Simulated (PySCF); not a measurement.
PySCF input file for CuF2, SMILES [F][Cu+][F] (connectivity only; charge and spin as stated), charge +1, multiplicity 3, PBE/def2-TZVPD. Geometry: PBE0-D3(BJ)/def2-TZVP. The multiplicity is an assumed one; other spin states were not compared.

```python
import numpy as np
from pyscf import gto, scf, dft, lo
from pyscf.data import radii
from pyscf.prop.polarizability import uks as pol

mol = gto.M(
    atom='''
    Cu    0.00000000    0.00000000    0.00000000
    F     0.00000000    0.00000000   -1.69963492
    F     0.00000000    0.00000000    1.69963492
    ''',
    basis='def2-TZVPD',
    charge=1,
    spin=2,
    max_memory=1600,
    verbose=4,
)
mf = dft.UKS(mol, xc='pbe').density_fit(auxbasis='def2-universal-jkfit')
mf.grids.level = 3
mf.conv_tol = 1e-10
mf.max_cycle = 100
mf.kernel()
fine, coarse = mf.grids, dft.Grids(mol).set(level=1).build(with_non0tab=True)
for _ in range(3):  # follow internal instabilities
    mf.grids = coarse
    mo, _, stable, _ = mf.stability(return_status=True, nroots=4)
    mf.grids = fine
    if stable:
        break
    mf.kernel(mf.make_rdm1(mo, mf.mo_occ))
mf.analyze()

# [left out here: the lines that compute and print the populations, bond orders and multipoles]
```

It prints:

```
[...]
MO #119 energy= 7.92767173384491   | 7.99612742186372   occ= 0 | 0
MO #120 energy= 7.92780150768672   | 7.99625117261998   occ= 0 | 0
MO #121 energy= 7.9590426002086    | 7.99748339714894   occ= 0 | 0
MO #122 energy= 7.9590426408204    | 7.99748341963045   occ= 0 | 0
MO #123 energy= 7.98810997812546   | 8.02650480624859   occ= 0 | 0
MO #124 energy= 7.98811001882845   | 8.02650482869113   occ= 0 | 0
MO #125 energy= 8.17509664644223   | 8.20580845623473   occ= 0 | 0
MO #126 energy= 8.40299303642274   | 8.43324834281903   occ= 0 | 0
MO #127 energy= 56.1293529229032   | 56.148414459403    occ= 0 | 0
MO #128 energy= 56.2723301409505   | 56.2913689282581   occ= 0 | 0

To work with the spin densities directly, `use mulliken_meta_spin()` only printing them here.

 ** Mulliken spin pop alpha/beta on meta-lowdin orthogonal AOs **
 ** Mulliken Spin Density (per AO)  **
spin_pop of  0 Cu 1s       -0.00000
spin_pop of  0 Cu 2s       -0.00000
spin_pop of  0 Cu 3s        0.00004
spin_pop of  0 Cu 4s       -0.01854
spin_pop of  0 Cu 5s       -0.00088
spin_pop of  0 Cu 6s        0.00004
spin_pop of  0 Cu 2px      -0.00000
spin_pop of  0 Cu 2py      -0.00000
spin_pop of  0 Cu 2pz      -0.00000
spin_pop of  0 Cu 3px      -0.00001
spin_pop of  0 Cu 3py      -0.00001
spin_pop of  0 Cu 3pz       0.00001
spin_pop of  0 Cu 4px      -0.00198
spin_pop of  0 Cu 4py      -0.00198
spin_pop of  0 Cu 4pz      -0.00035
spin_pop of  0 Cu 5px       0.00007
spin_pop of  0 Cu 5py       0.00007
spin_pop of  0 Cu 5pz      -0.00001
spin_pop of  0 Cu 6px      -0.00010
spin_pop of  0 Cu 6py      -0.00010
spin_pop of  0 Cu 6pz       0.00004
spin_pop of  0 Cu 3dxy     -0.00063
spin_pop of  0 Cu 3dyz      0.40017
spin_pop of  0 Cu 3dz^2     0.00652
spin_pop of  0 Cu 3dxz      0.40017
spin_pop of  0 Cu 3dx2-y2   -0.00063
spin_pop of  0 Cu 4dxy      0.00057
spin_pop of  0 Cu 4dyz      0.00184
spin_pop of  0 Cu 4dz^2     0.00029
spin_pop of  0 Cu 4dxz      0.00184
spin_pop of  0 Cu 4dx2-y2    0.00057
spin_pop of  0 Cu 5dxy      0.00004
spin_pop of  0 Cu 5dyz      0.00006
spin_pop of  0 Cu 5dz^2     0.00000
spin_pop of  0 Cu 5dxz      0.00006
spin_pop of  0 Cu 5dx2-y2    0.00004
spin_pop of  0 Cu 6dxy     -0.00002
spin_pop of  0 Cu 6dyz      0.00007
spin_pop of  0 Cu 6dz^2     0.00004
spin_pop of  0 Cu 6dxz      0.00007
spin_pop of  0 Cu 6dx2-y2   -0.00002
spin_pop of  0 Cu 4f-3     -0.00000
spin_pop of  0 Cu 4f-2      0.00000
spin_pop of  0 Cu 4f-1      0.00001
spin_pop of  0 Cu 4f+0     -0.00001
spin_pop of  0 Cu 4f+1      0.00001
spin_pop of  0 Cu 4f+2      0.00000
spin_pop of  0 Cu 4f+3     -0.00000
spin_pop of  1 F 1s       -0.00000
spin_pop of  1 F 2s        0.00174
spin_pop of  1 F 3s       -0.00012
spin_pop of  1 F 4s       -0.00001
spin_pop of  1 F 5s       -0.00002
spin_pop of  1 F 6s       -0.00001
spin_pop of  1 F 2px       0.29989
spin_pop of  1 F 2py       0.29989
spin_pop of  1 F 2pz       0.00532
spin_pop of  1 F 3px       0.00012
spin_pop of  1 F 3py       0.00012
spin_pop of  1 F 3pz      -0.00021
spin_pop of  1 F 4px      -0.00000
spin_pop of  1 F 4py      -0.00000
spin_pop of  1 F 4pz      -0.00007
spin_pop of  1 F 5px       0.00007
spin_pop of  1 F 5py       0.00007
spin_pop of  1 F 5pz      -0.00007
spin_pop of  1 F 3dxy     -0.00000
spin_pop of  1 F 3dyz     -0.00007
spin_pop of  1 F 3dz^2    -0.00010
spin_pop of  1 F 3dxz     -0.00007
spin_pop of  1 F 3dx2-y2   -0.00000
spin_pop of  1 F 4dxy      0.00001
spin_pop of  1 F 4dyz     -0.00002
spin_pop of  1 F 4dz^2    -0.00000
spin_pop of  1 F 4dxz     -0.00002
spin_pop of  1 F 4dx2-y2    0.00001
spin_pop of  1 F 5dxy      0.00001
spin_pop of  1 F 5dyz     -0.00004
spin_pop of  1 F 5dz^2    -0.00003
spin_pop of  1 F 5dxz     -0.00004
spin_pop of  1 F 5dx2-y2    0.00001
spin_pop of  1 F 4f-3      0.00000
spin_pop of  1 F 4f-2     -0.00000
spin_pop of  1 F 4f-1     -0.00001
spin_pop of  1 F 4f+0     -0.00002
spin_pop of  1 F 4f+1     -0.00001
spin_pop of  1 F 4f+2     -0.00000
spin_pop of  1 F 4f+3      0.00000
spin_pop of  2 F 1s       -0.00000
spin_pop of  2 F 2s        0.00174
spin_pop of  2 F 3s       -0.00012
spin_pop of  2 F 4s       -0.00001
spin_pop of  2 F 5s       -0.00002
spin_pop of  2 F 6s       -0.00001
spin_pop of  2 F 2px       0.29988
spin_pop of  2 F 2py       0.29988
spin_pop of  2 F 2pz       0.00532
spin_pop of  2 F 3px       0.00012
spin_pop of  2 F 3py       0.00012
spin_pop of  2 F 3pz      -0.00021
spin_pop of  2 F 4px      -0.00000
spin_pop of  2 F 4py      -0.00000
spin_pop of  2 F 4pz      -0.00007
spin_pop of  2 F 5px       0.00007
spin_pop of  2 F 5py       0.00007
spin_pop of  2 F 5pz      -0.00007
spin_pop of  2 F 3dxy     -0.00000
spin_pop of  2 F 3dyz     -0.00007
spin_pop of  2 F 3dz^2    -0.00010
spin_pop of  2 F 3dxz     -0.00007
spin_pop of  2 F 3dx2-y2   -0.00000
spin_pop of  2 F 4dxy      0.00001
spin_pop of  2 F 4dyz     -0.00002
spin_pop of  2 F 4dz^2    -0.00000
spin_pop of  2 F 4dxz     -0.00002
spin_pop of  2 F 4dx2-y2    0.00001
spin_pop of  2 F 5dxy      0.00001
spin_pop of  2 F 5dyz     -0.00004
spin_pop of  2 F 5dz^2    -0.00003
spin_pop of  2 F 5dxz     -0.00004
spin_pop of  2 F 5dx2-y2    0.00001
spin_pop of  2 F 4f-3      0.00000
spin_pop of  2 F 4f-2     -0.00000
spin_pop of  2 F 4f-1     -0.00001
spin_pop of  2 F 4f+0     -0.00002
spin_pop of  2 F 4f+1     -0.00001
spin_pop of  2 F 4f+2     -0.00000
spin_pop of  2 F 4f+3      0.00000
 ** Mulliken Spin Density (per atom)  **
spin density of  0 Cu =      0.78735
spin density of  1 F =      0.60633
spin density of  2 F =      0.60632
 ** Mulliken pop alpha/beta on meta-lowdin orthogonal AOs **
 ** Mulliken pop       alpha | beta **
pop of  0 Cu 1s        0.99999 | 0.99999
pop of  0 Cu 2s        0.99987 | 0.99987
pop of  0 Cu 3s        0.99976 | 0.99972
pop of  0 Cu 4s        0.17851 | 0.19705
pop of  0 Cu 5s        0.00586 | 0.00674
pop of  0 Cu 6s        0.00063 | 0.00059
pop of  0 Cu 2px       0.99998 | 0.99998
pop of  0 Cu 2py       0.99998 | 0.99998
pop of  0 Cu 2pz       0.99998 | 0.99998
pop of  0 Cu 3px       0.99999 | 0.99999
pop of  0 Cu 3py       0.99999 | 0.99999
pop of  0 Cu 3pz       0.99999 | 0.99998
pop of  0 Cu 4px       0.00165 | 0.00363
pop of  0 Cu 4py       0.00165 | 0.00363
pop of  0 Cu 4pz       0.00250 | 0.00285
pop of  0 Cu 5px       0.00028 | 0.00021
pop of  0 Cu 5py       0.00028 | 0.00021
pop of  0 Cu 5pz       0.00138 | 0.00139
pop of  0 Cu 6px       0.00063 | 0.00073
pop of  0 Cu 6py       0.00063 | 0.00073
pop of  0 Cu 6pz       0.00008 | 0.00004
pop of  0 Cu 3dxy      0.99848 | 0.99910
pop of  0 Cu 3dyz      0.99704 | 0.59687
pop of  0 Cu 3dz^2     0.95543 | 0.94891
pop of  0 Cu 3dxz      0.99704 | 0.59687
pop of  0 Cu 3dx2-y2    0.99848 | 0.99910
pop of  0 Cu 4dxy      0.00123 | 0.00066
pop of  0 Cu 4dyz      0.00184 | 0.00001
pop of  0 Cu 4dz^2     0.00117 | 0.00088
pop of  0 Cu 4dxz      0.00184 | 0.00001
pop of  0 Cu 4dx2-y2    0.00123 | 0.00066
pop of  0 Cu 5dxy      0.00006 | 0.00002
pop of  0 Cu 5dyz      0.00006 | 0.00000
pop of  0 Cu 5dz^2     0.00005 | 0.00005
pop of  0 Cu 5dxz      0.00006 | 0.00000
pop of  0 Cu 5dx2-y2    0.00006 | 0.00002
pop of  0 Cu 6dxy      0.00015 | 0.00016
pop of  0 Cu 6dyz      0.00078 | 0.00070
pop of  0 Cu 6dz^2     0.00100 | 0.00096
pop of  0 Cu 6dxz      0.00078 | 0.00070
pop of  0 Cu 6dx2-y2    0.00015 | 0.00016
pop of  0 Cu 4f-3      0.00000 | 0.00000
pop of  0 Cu 4f-2      0.00000 | 0.00000
pop of  0 Cu 4f-1      0.00003 | 0.00002
pop of  0 Cu 4f+0      0.00005 | 0.00005
pop of  0 Cu 4f+1      0.00003 | 0.00002
pop of  0 Cu 4f+2      0.00000 | 0.00000
pop of  0 Cu 4f+3      0.00000 | 0.00000
pop of  1 F 1s        0.99997 | 0.99998
pop of  1 F 2s        0.97576 | 0.97401
pop of  1 F 3s        0.00118 | 0.00130
pop of  1 F 4s        0.00018 | 0.00019
pop of  1 F 5s        0.00037 | 0.00039
pop of  1 F 6s        0.00031 | 0.00032
pop of  1 F 2px       0.99600 | 0.69611
pop of  1 F 2py       0.99600 | 0.69611
pop of  1 F 2pz       0.94186 | 0.93654
pop of  1 F 3px       0.00052 | 0.00040
pop of  1 F 3py       0.00052 | 0.00040
pop of  1 F 3pz       0.00087 | 0.00108
pop of  1 F 4px       0.00002 | 0.00002
pop of  1 F 4py       0.00002 | 0.00002
pop of  1 F 4pz       0.00075 | 0.00082
pop of  1 F 5px       0.00016 | 0.00009
pop of  1 F 5py       0.00016 | 0.00009
pop of  1 F 5pz       0.00083 | 0.00090
pop of  1 F 3dxy      0.00000 | 0.00000
pop of  1 F 3dyz      0.00098 | 0.00105
pop of  1 F 3dz^2     0.00242 | 0.00252
pop of  1 F 3dxz      0.00098 | 0.00105
pop of  1 F 3dx2-y2    0.00000 | 0.00000
pop of  1 F 4dxy      0.00001 | 0.00001
pop of  1 F 4dyz      0.00069 | 0.00070
pop of  1 F 4dz^2     0.00157 | 0.00157
pop of  1 F 4dxz      0.00069 | 0.00070
pop of  1 F 4dx2-y2    0.00001 | 0.00001
pop of  1 F 5dxy      0.00003 | 0.00002
pop of  1 F 5dyz      0.00049 | 0.00054
pop of  1 F 5dz^2     0.00080 | 0.00083
pop of  1 F 5dxz      0.00049 | 0.00054
pop of  1 F 5dx2-y2    0.00003 | 0.00002
pop of  1 F 4f-3      0.00000 | 0.00000
pop of  1 F 4f-2      0.00000 | 0.00000
pop of  1 F 4f-1      0.00000 | 0.00002
pop of  1 F 4f+0      0.00001 | 0.00003
pop of  1 F 4f+1      0.00000 | 0.00002
pop of  1 F 4f+2      0.00000 | 0.00000
pop of  1 F 4f+3      0.00000 | 0.00000
pop of  2 F 1s        0.99997 | 0.99998
pop of  2 F 2s        0.97576 | 0.97401
pop of  2 F 3s        0.00118 | 0.00130
pop of  2 F 4s        0.00018 | 0.00019
pop of  2 F 5s        0.00037 | 0.00039
pop of  2 F 6s        0.00031 | 0.00032
pop of  2 F 2px       0.99600 | 0.69612
pop of  2 F 2py       0.99600 | 0.69612
pop of  2 F 2pz       0.94186 | 0.93654
pop of  2 F 3px       0.00052 | 0.00040
pop of  2 F 3py       0.00052 | 0.00040
pop of  2 F 3pz       0.00087 | 0.00108
pop of  2 F 4px       0.00002 | 0.00002
pop of  2 F 4py       0.00002 | 0.00002
pop of  2 F 4pz       0.00075 | 0.00082
pop of  2 F 5px       0.00016 | 0.00009
pop of  2 F 5py       0.00016 | 0.00009
pop of  2 F 5pz       0.00083 | 0.00090
pop of  2 F 3dxy      0.00000 | 0.00000
pop of  2 F 3dyz      0.00098 | 0.00105
pop of  2 F 3dz^2     0.00242 | 0.00252
pop of  2 F 3dxz      0.00098 | 0.00105
pop of  2 F 3dx2-y2    0.00000 | 0.00000
pop of  2 F 4dxy      0.00001 | 0.00001
pop of  2 F 4dyz      0.00069 | 0.00070
pop of  2 F 4dz^2     0.00157 | 0.00157
pop of  2 F 4dxz      0.00069 | 0.00070
pop of  2 F 4dx2-y2    0.00001 | 0.00001
pop of  2 F 5dxy      0.00003 | 0.00002
pop of  2 F 5dyz      0.00049 | 0.00054
pop of  2 F 5dz^2     0.00080 | 0.00083
pop of  2 F 5dxz      0.00049 | 0.00054
pop of  2 F 5dx2-y2    0.00003 | 0.00002
pop of  2 F 4f-3      0.00000 | 0.00000
pop of  2 F 4f-2      0.00000 | 0.00000
pop of  2 F 4f-1      0.00000 | 0.00002
pop of  2 F 4f+0      0.00001 | 0.00003
pop of  2 F 4f+1      0.00000 | 0.00002
pop of  2 F 4f+2      0.00000 | 0.00000
pop of  2 F 4f+3      0.00000 | 0.00000
In total            24.00000 | 22.00000
 [note: PySCF takes these on meta-Lowdin orbitals]
 ** Mulliken atomic charges   ( Nelec_alpha | Nelec_beta ) **
charge of  0Cu =      1.48612  (    14.15062     13.36326 )
charge of  1F =     -0.24305  (     4.92469      4.31836 )
charge of  2F =     -0.24306  (     4.92469      4.31837 )

WARN: System has nonzero charge 1; the dipole moment is origin-dependent.
Location of origin: [0. 0. 0.]

Dipole moment(X, Y, Z, Debye): -0.00000, -0.00000, -0.00008
Mulliken charges [ 1.2853 -0.1426 -0.1426] spin [0.7926 0.6037 0.6037]
lowdin charges [ 1.2072 -0.1036 -0.1036] spin [0.8427 0.5786 0.5786]
meta_lowdin charges [ 1.4861 -0.2431 -0.2431] spin [0.7874 0.6063 0.6063]
bond order Cu1-F2: Mayer 0.985, Wiberg (Lowdin) 1.462
bond order Cu1-F3: Mayer 0.985, Wiberg (Lowdin) 1.462
bond order F2-F3: Mayer 0.221, Wiberg (Lowdin) 0.453
dipole / D [-0.     -0.     -0.0001] traceless quadrupole (Buckingham) / D A [[-0.0824 -0.      0.    ]
 [-0.     -0.0824  0.    ]
 [ 0.      0.      0.1647]]
ESP charges [ 1.0298 -0.0149 -0.0149]
Isotropic polarizability 26.0454850139
Polarizability anisotropy 37.191369759
```

The run did not converge; its last values are not results.
